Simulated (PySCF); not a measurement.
**Removing the step error of a finite difference**

System: BiCl$_{3}$ (SMILES [Cl][Bi]([Cl])[Cl]), singlet, geometry from GFN2-xTB (such geometries of metal compounds can be far from the true shape) (core potentials on Bi). Level: CAMB3LYP/def2-SVP, polarisability (PySCF). Sums are taken with unrounded values, so a last digit can differ.

Second differences of the energy in a field along z gave a polarisability along z of 54.774 bohr³ at step 0.005 and 54.827 bohr³ at step 0.02 (atomic units).

Question: Extrapolate to zero step.

Answer: The leading error of a symmetric difference goes as h², so A(h) = A0 + c h². Then c = (54.827 - (54.774))/(0.02² - 0.005²) = 142 (atomic units) and A0 = 54.774 - c × 0.005² = 54.770 bohr³. The analytic value from the same program and level is 54.770 bohr³: the smaller step missed it by 0.004, the extrapolation by 0.000.
